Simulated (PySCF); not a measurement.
PySCF input file for pentalene (C8H6), SMILES C1=CC2=CC=CC2=C1, r2SCAN/def2-TZVP. The structure is a stationary point at ωB97X-D3(BJ)/def2-SVP.

```python
import numpy as np
from pyscf import gto, scf, dft, lo
from pyscf.data import radii

mol = gto.M(
    atom='''
    C    -0.06514330   -2.17148464    0.00000000
    C     1.09567168   -1.47604368    0.00000000
    C     0.73376888   -0.03829138    0.00000000
    C     1.22838486    1.21842642    0.00000000
    C     0.06514330    2.17148464    0.00000000
    C    -1.09567168    1.47604368    0.00000000
    C    -0.73376888    0.03829138    0.00000000
    C    -1.22838486   -1.21842642    0.00000000
    H    -0.16653918   -3.25858000    0.00000000
    H     2.10460063   -1.88958448    0.00000000
    H     2.27634553    1.52760271    0.00000000
    H     0.16653919    3.25858000    0.00000000
    H    -2.10460063    1.88958448    0.00000000
    H    -2.27634553   -1.52760271    0.00000000
    ''',
    basis='def2-TZVP',
    charge=0,
    spin=0,
    symmetry=True,
    max_memory=1600,
    verbose=4,
)
mf = dft.RKS(mol, xc='r2scan').density_fit(auxbasis='def2-universal-jkfit')
mf.grids.level = 4
mf.conv_tol = 1e-10
mf.max_cycle = 100
mf.kernel()
mf.analyze()

dm = mf.make_rdm1()
dma, dmb = (dm[0], dm[1]) if dm.ndim == 3 else (dm / 2, dm / 2)
S, Zs, sl = mol.intor('int1e_ovlp'), mol.atom_charges(), mol.aoslice_by_atom()[:, 2:]
def atom_sum(d, blocks=sl):
    return np.array([d[p0:p1].sum() for p0, p1 in blocks])
pop = {'Mulliken': (atom_sum(np.diag(dma @ S)), atom_sum(np.diag(dmb @ S)))}
for name, c in (('lowdin', lo.orth_ao(mol, 'lowdin', pre_orth_ao=None)), ('meta_lowdin', lo.orth_ao(mol, 'meta_lowdin'))):
    c = S @ c
    pop[name] = (atom_sum(np.diag(c.T @ dma @ c)), atom_sum(np.diag(c.T @ dmb @ c)))
orbo = mf.mo_coeff[:, mf.mo_occ > 0]
c = S @ lo.vec_lowdin(lo.iao.iao(mol, orbo), S)
ref = lo.iao.reference_mol(mol).aoslice_by_atom()[:, 2:]
pop['IAO'] = (atom_sum(np.diag(c.T @ dma @ c), ref), atom_sum(np.diag(c.T @ dmb @ c), ref))
for name, (a, b) in pop.items():
    print(name, 'charges', (Zs - a - b).round(4), 'spin', (a - b).round(4))
PS, RS = (dma + dmb) @ S, (dma - dmb) @ S
mayer = np.array([[(PS[a:b, c:d] * PS[c:d, a:b].T + RS[a:b, c:d] * RS[c:d, a:b].T).sum() for c, d in sl] for a, b in sl])
c = S @ lo.orth_ao(mol, 'lowdin', pre_orth_ao=None)
wa, wb = c.T @ dma @ c, c.T @ dmb @ c
wiberg = np.array([[2 * (wa[a:b, e:f]**2 + wb[a:b, e:f]**2).sum() for e, f in sl] for a, b in sl])
for i in range(mol.natm):
    for j in range(i):
        if max(mayer[i, j], wiberg[i, j]) > 0.1:
            print(f'bond order {mol.atom_symbol(j)}{j + 1}-{mol.atom_symbol(i)}{i + 1}: Mayer {mayer[i, j]:.3f}, Wiberg (Lowdin) {wiberg[i, j]:.3f}')
# multipoles about the centre of nuclear charge
Zn = np.array([gto.charge(mol.atom_pure_symbol(i)) for i in range(mol.natm)])
O = Zn @ mol.atom_coords() / Zn.sum()
R = mol.atom_coords() - O
with mol.with_common_orig(O):
    r, rr = mol.intor('int1e_r'), mol.intor('int1e_rr').reshape(3, 3, mol.nao, mol.nao)
dip = (Zs @ R - np.einsum('xij,ij->x', r, dma + dmb)) * 2.541746473
q2 = np.einsum('a,ax,ay->xy', Zs, R, R) - np.einsum('xyij,ij->xy', rr, dma + dmb)
quad = (1.5 * q2 - 0.5 * np.trace(q2) * np.eye(3)) * 1.3450342
print('dipole / D', dip.round(4), 'traceless quadrupole (Buckingham) / D A', quad.round(4))
# charges fitted to the electrostatic potential on shells of 1.4 to 2.0 van der Waals radii
rv = radii.VDW[Zn]
leb = dft.LebedevGrid.MakeAngularGrid(50)[:, :3]
pts = np.vstack([p for s in (1.4, 1.6, 1.8, 2.0) for i in range(mol.natm) for p in [mol.atom_coord(i) + s * rv[i] * leb]
                 for p in [p[(np.linalg.norm(p[:, None] - mol.atom_coords(), axis=2) >= s * rv - 1e-6).all(1)]]])
A = 1 / np.linalg.norm(pts[:, None] - mol.atom_coords(), axis=2)
V = A @ Zs - np.hstack([np.einsum('gij,ij->g', mol.intor('int1e_grids', grids=p), dma + dmb) for p in np.array_split(pts, 40)])
n = mol.natm
esp = np.linalg.solve(np.block([[A.T @ A, np.ones((n, 1))], [np.ones((1, n)), np.zeros((1, 1))]]), np.r_[A.T @ V, mol.charge])[:n]
print('ESP charges', esp.round(4))
```

Program output:

```
[...]
pop of  0 C 4dxz          0.00003
pop of  0 C 4dx2-y2       0.00075
pop of  0 C 4f-3          0.00089
pop of  0 C 4f-2          0.00001
pop of  0 C 4f-1          0.00069
pop of  0 C 4f+0          0.00035
pop of  0 C 4f+1          0.00034
pop of  0 C 4f+2          0.00004
pop of  0 C 4f+3          0.00011
pop of  1 C 1s            1.99991
pop of  1 C 2s            1.00582
pop of  1 C 3s            0.00343
pop of  1 C 4s            0.00049
pop of  1 C 5s            0.00008
pop of  1 C 2px           1.09038
pop of  1 C 2py           1.01041
pop of  1 C 2pz           0.99477
pop of  1 C 3px           0.00387
pop of  1 C 3py           0.00442
pop of  1 C 3pz           0.00316
pop of  1 C 4px           0.00076
pop of  1 C 4py           0.00084
pop of  1 C 4pz           0.00012
pop of  1 C 3dxy          0.00118
pop of  1 C 3dyz          0.00114
pop of  1 C 3dz^2         0.00202
pop of  1 C 3dxz          0.00077
pop of  1 C 3dx2-y2       0.00110
pop of  1 C 4dxy          0.00042
pop of  1 C 4dyz          0.00006
pop of  1 C 4dz^2         0.00012
pop of  1 C 4dxz          0.00013
pop of  1 C 4dx2-y2       0.00043
pop of  1 C 4f-3          0.00081
pop of  1 C 4f-2          0.00006
pop of  1 C 4f-1          0.00033
pop of  1 C 4f+0          0.00031
pop of  1 C 4f+1          0.00073
pop of  1 C 4f+2          0.00004
pop of  1 C 4f+3          0.00019
pop of  2 C 1s            1.99991
pop of  2 C 2s            0.96632
pop of  2 C 3s            0.00386
pop of  2 C 4s            0.00028
pop of  2 C 5s            0.00010
pop of  2 C 2px           0.99957
pop of  2 C 2py           1.01002
pop of  2 C 2pz           1.02244
pop of  2 C 3px           0.00428
pop of  2 C 3py           0.00348
pop of  2 C 3pz           0.00234
pop of  2 C 4px           0.00036
pop of  2 C 4py           0.00052
pop of  2 C 4pz           0.00016
pop of  2 C 3dxy          0.00038
pop of  2 C 3dyz          0.00131
pop of  2 C 3dz^2         0.00212
pop of  2 C 3dxz          0.00088
pop of  2 C 3dx2-y2       0.00120
pop of  2 C 4dxy          0.00077
pop of  2 C 4dyz          0.00005
pop of  2 C 4dz^2         0.00018
pop of  2 C 4dxz          0.00004
pop of  2 C 4dx2-y2       0.00053
pop of  2 C 4f-3          0.00023
pop of  2 C 4f-2          0.00011
pop of  2 C 4f-1          0.00085
pop of  2 C 4f+0          0.00049
pop of  2 C 4f+1          0.00035
pop of  2 C 4f+2          0.00005
pop of  2 C 4f+3          0.00071
pop of  3 C 1s            1.99991
pop of  3 C 2s            1.02008
pop of  3 C 3s            0.00350
pop of  3 C 4s            0.00049
pop of  3 C 5s            0.00008
pop of  3 C 2px           1.07351
pop of  3 C 2py           1.04036
pop of  3 C 2pz           0.92372
pop of  3 C 3px           0.00370
pop of  3 C 3py           0.00452
pop of  3 C 3pz           0.00234
pop of  3 C 4px           0.00058
pop of  3 C 4py           0.00090
pop of  3 C 4pz           0.00011
pop of  3 C 3dxy          0.00130
pop of  3 C 3dyz          0.00102
pop of  3 C 3dz^2         0.00198
pop of  3 C 3dxz          0.00076
pop of  3 C 3dx2-y2       0.00102
pop of  3 C 4dxy          0.00029
pop of  3 C 4dyz          0.00006
pop of  3 C 4dz^2         0.00013
pop of  3 C 4dxz          0.00006
pop of  3 C 4dx2-y2       0.00058
pop of  3 C 4f-3          0.00053
pop of  3 C 4f-2          0.00003
pop of  3 C 4f-1          0.00036
pop of  3 C 4f+0          0.00032
pop of  3 C 4f+1          0.00066
pop of  3 C 4f+2          0.00003
pop of  3 C 4f+3          0.00045
pop of  4 C 1s            1.99991
pop of  4 C 2s            1.01316
pop of  4 C 3s            0.00358
pop of  4 C 4s            0.00032
pop of  4 C 5s            0.00006
pop of  4 C 2px           0.99913
pop of  4 C 2py           1.07280
pop of  4 C 2pz           1.03546
pop of  4 C 3px           0.00480
pop of  4 C 3py           0.00368
pop of  4 C 3pz           0.00416
pop of  4 C 4px           0.00058
pop of  4 C 4py           0.00057
pop of  4 C 4pz           0.00015
pop of  4 C 3dxy          0.00168
pop of  4 C 3dyz          0.00090
pop of  4 C 3dz^2         0.00200
pop of  4 C 3dxz          0.00084
pop of  4 C 3dx2-y2       0.00060
pop of  4 C 4dxy          0.00018
pop of  4 C 4dyz          0.00016
pop of  4 C 4dz^2         0.00014
pop of  4 C 4dxz          0.00003
pop of  4 C 4dx2-y2       0.00075
pop of  4 C 4f-3          0.00089
pop of  4 C 4f-2          0.00001
pop of  4 C 4f-1          0.00069
pop of  4 C 4f+0          0.00035
pop of  4 C 4f+1          0.00034
pop of  4 C 4f+2          0.00004
pop of  4 C 4f+3          0.00011
pop of  5 C 1s            1.99991
pop of  5 C 2s            1.00582
pop of  5 C 3s            0.00343
pop of  5 C 4s            0.00049
pop of  5 C 5s            0.00008
pop of  5 C 2px           1.09038
pop of  5 C 2py           1.01041
pop of  5 C 2pz           0.99477
pop of  5 C 3px           0.00387
pop of  5 C 3py           0.00442
pop of  5 C 3pz           0.00316
pop of  5 C 4px           0.00076
pop of  5 C 4py           0.00084
pop of  5 C 4pz           0.00012
pop of  5 C 3dxy          0.00118
pop of  5 C 3dyz          0.00114
pop of  5 C 3dz^2         0.00202
pop of  5 C 3dxz          0.00077
pop of  5 C 3dx2-y2       0.00110
pop of  5 C 4dxy          0.00042
pop of  5 C 4dyz          0.00006
pop of  5 C 4dz^2         0.00012
pop of  5 C 4dxz          0.00013
pop of  5 C 4dx2-y2       0.00043
pop of  5 C 4f-3          0.00081
pop of  5 C 4f-2          0.00006
pop of  5 C 4f-1          0.00033
pop of  5 C 4f+0          0.00031
pop of  5 C 4f+1          0.00073
pop of  5 C 4f+2          0.00004
pop of  5 C 4f+3          0.00019
pop of  6 C 1s            1.99991
pop of  6 C 2s            0.96632
pop of  6 C 3s            0.00386
pop of  6 C 4s            0.00028
pop of  6 C 5s            0.00010
pop of  6 C 2px           0.99957
pop of  6 C 2py           1.01002
pop of  6 C 2pz           1.02244
pop of  6 C 3px           0.00428
pop of  6 C 3py           0.00348
pop of  6 C 3pz           0.00234
pop of  6 C 4px           0.00036
pop of  6 C 4py           0.00052
pop of  6 C 4pz           0.00016
pop of  6 C 3dxy          0.00038
pop of  6 C 3dyz          0.00131
pop of  6 C 3dz^2         0.00212
pop of  6 C 3dxz          0.00088
pop of  6 C 3dx2-y2       0.00120
pop of  6 C 4dxy          0.00077
pop of  6 C 4dyz          0.00005
pop of  6 C 4dz^2         0.00018
pop of  6 C 4dxz          0.00004
pop of  6 C 4dx2-y2       0.00053
pop of  6 C 4f-3          0.00023
pop of  6 C 4f-2          0.00011
pop of  6 C 4f-1          0.00085
pop of  6 C 4f+0          0.00049
pop of  6 C 4f+1          0.00035
pop of  6 C 4f+2          0.00005
pop of  6 C 4f+3          0.00071
pop of  7 C 1s            1.99991
pop of  7 C 2s            1.02008
pop of  7 C 3s            0.00350
pop of  7 C 4s            0.00049
pop of  7 C 5s            0.00008
pop of  7 C 2px           1.07351
pop of  7 C 2py           1.04036
pop of  7 C 2pz           0.92372
pop of  7 C 3px           0.00370
pop of  7 C 3py           0.00452
pop of  7 C 3pz           0.00234
pop of  7 C 4px           0.00058
pop of  7 C 4py           0.00090
pop of  7 C 4pz           0.00011
pop of  7 C 3dxy          0.00130
pop of  7 C 3dyz          0.00102
pop of  7 C 3dz^2         0.00198
pop of  7 C 3dxz          0.00076
pop of  7 C 3dx2-y2       0.00102
pop of  7 C 4dxy          0.00029
pop of  7 C 4dyz          0.00006
pop of  7 C 4dz^2         0.00013
pop of  7 C 4dxz          0.00006
pop of  7 C 4dx2-y2       0.00058
pop of  7 C 4f-3          0.00053
pop of  7 C 4f-2          0.00003
pop of  7 C 4f-1          0.00036
pop of  7 C 4f+0          0.00032
pop of  7 C 4f+1          0.00066
pop of  7 C 4f+2          0.00003
pop of  7 C 4f+3          0.00045
pop of  8 H 1s            0.86708
pop of  8 H 2s            0.00515
pop of  8 H 3s            0.00252
pop of  8 H 2px           0.00006
pop of  8 H 2py           0.00075
pop of  8 H 2pz           0.00040
pop of  9 H 1s            0.85992
pop of  9 H 2s            0.00537
pop of  9 H 3s            0.00265
pop of  9 H 2px           0.00064
pop of  9 H 2py           0.00021
pop of  9 H 2pz           0.00034
pop of  10 H 1s           0.86193
pop of  10 H 2s           0.00551
pop of  10 H 3s           0.00268
pop of  10 H 2px          0.00075
pop of  10 H 2py          0.00012
pop of  10 H 2pz          0.00027
pop of  11 H 1s           0.86708
pop of  11 H 2s           0.00515
pop of  11 H 3s           0.00252
pop of  11 H 2px          0.00006
pop of  11 H 2py          0.00075
pop of  11 H 2pz          0.00040
pop of  12 H 1s           0.85992
pop of  12 H 2s           0.00537
pop of  12 H 3s           0.00265
pop of  12 H 2px          0.00064
pop of  12 H 2py          0.00021
pop of  12 H 2pz          0.00034
pop of  13 H 1s           0.86193
pop of  13 H 2s           0.00551
pop of  13 H 3s           0.00268
pop of  13 H 2px          0.00075
pop of  13 H 2py          0.00012
pop of  13 H 2pz          0.00027
 [note: PySCF takes these on meta-Lowdin orbitals]
 ** Mulliken atomic charges  **
charge of    0C =     -0.14804
charge of    1C =     -0.12830
charge of    2C =     -0.02391
charge of    3C =     -0.08339
charge of    4C =     -0.14804
charge of    5C =     -0.12830
charge of    6C =     -0.02391
charge of    7C =     -0.08339
charge of    8H =      0.12404
charge of    9H =      0.13086
charge of   10H =      0.12874
charge of   11H =      0.12404
charge of   12H =      0.13086
charge of   13H =      0.12874
Dipole moment(X, Y, Z, Debye):  0.00000,  0.00000,  0.00000
Mulliken charges [ 0.0208 -0.3934  0.1701 -0.1569  0.0208 -0.3934  0.1701 -0.1569  0.1227
  0.115   0.1217  0.1227  0.115   0.1217] spin [0. 0. 0. 0. 0. 0. 0. 0. 0. 0. 0. 0. 0. 0.]
lowdin charges [-0.1413 -0.1049 -0.1107 -0.0547 -0.1413 -0.1049 -0.1107 -0.0547  0.1341
  0.1391  0.1383  0.1341  0.1391  0.1383] spin [0. 0. 0. 0. 0. 0. 0. 0. 0. 0. 0. 0. 0. 0.]
meta_lowdin charges [-0.148  -0.1283 -0.0239 -0.0834 -0.148  -0.1283 -0.0239 -0.0834  0.124
  0.1309  0.1287  0.124   0.1309  0.1287] spin [0. 0. 0. 0. 0. 0. 0. 0. 0. 0. 0. 0. 0. 0.]
IAO charges [-0.1772 -0.1569 -0.0278 -0.1119 -0.1772 -0.1569 -0.0278 -0.1119  0.1538
  0.1611  0.159   0.1538  0.1611  0.159 ] spin [0. 0. 0. 0. 0. 0. 0. 0. 0. 0. 0. 0. 0. 0.]
bond order C1-C2: Mayer 1.818, Wiberg (Lowdin) 1.892
bond order C1-C3: Mayer -0.065, Wiberg (Lowdin) 0.275
bond order C2-C3: Mayer 0.972, Wiberg (Lowdin) 1.171
bond order C2-C4: Mayer 0.007, Wiberg (Lowdin) 0.177
bond order C3-C4: Mayer 1.682, Wiberg (Lowdin) 1.738
bond order C3-C5: Mayer -0.032, Wiberg (Lowdin) 0.244
bond order C4-C5: Mayer 0.966, Wiberg (Lowdin) 1.193
bond order C3-C6: Mayer 0.065, Wiberg (Lowdin) 0.215
bond order C4-C6: Mayer 0.115, Wiberg (Lowdin) 0.241
bond order C5-C6: Mayer 1.818, Wiberg (Lowdin) 1.892
bond order C1-C7: Mayer -0.032, Wiberg (Lowdin) 0.244
bond order C2-C7: Mayer 0.065, Wiberg (Lowdin) 0.215
bond order C3-C7: Mayer 1.009, Wiberg (Lowdin) 1.076
bond order C4-C7: Mayer -0.062, Wiberg (Lowdin) 0.257
bond order C5-C7: Mayer -0.065, Wiberg (Lowdin) 0.275
bond order C6-C7: Mayer 0.972, Wiberg (Lowdin) 1.171
bond order C1-C8: Mayer 0.966, Wiberg (Lowdin) 1.193
bond order C2-C8: Mayer 0.115, Wiberg (Lowdin) 0.241
bond order C3-C8: Mayer -0.062, Wiberg (Lowdin) 0.257
bond order C4-C8: Mayer 0.109, Wiberg (Lowdin) 0.101
bond order C6-C8: Mayer 0.007, Wiberg (Lowdin) 0.177
bond order C7-C8: Mayer 1.682, Wiberg (Lowdin) 1.738
bond order C1-H9: Mayer 0.956, Wiberg (Lowdin) 0.856
bond order C2-H10: Mayer 0.977, Wiberg (Lowdin) 0.851
bond order C4-H11: Mayer 0.960, Wiberg (Lowdin) 0.854
bond order C5-H12: Mayer 0.956, Wiberg (Lowdin) 0.856
bond order C6-H13: Mayer 0.977, Wiberg (Lowdin) 0.851
bond order C8-H14: Mayer 0.960, Wiberg (Lowdin) 0.854
dipole / D [0. 0. 0.] traceless quadrupole (Buckingham) / D A [[  5.8261   2.0685   0.    ]
 [  2.0685   4.3909   0.    ]
 [  0.       0.     -10.2169]]
ESP charges [-0.0774 -0.4437  0.2467 -0.2717 -0.0774 -0.4437  0.2467 -0.2717  0.1447
  0.2203  0.1811  0.1447  0.2203  0.1811]
```

The calculation finished and met its thresholds.
